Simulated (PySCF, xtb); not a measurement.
tert-butanol (C₄H₁₀O), SMILES CC(C)(C)O.

GFN2-xTB (xtb 6.7.1) at its own geometry gives an orbital gap of 12.18 eV and a dipole moment of 1.83 D.

The structure is a stationary point at PBE0-D3(BJ)/def2-SVP. Other conformers were not sampled.

Task: What does r2SCAN/def2-TZVP in PySCF give? (The exact figures need the calculation; the answer reports its results.)

Result: gap 7.13 eV (levels -6.44 and 0.69 eV), dipole 1.49 D.
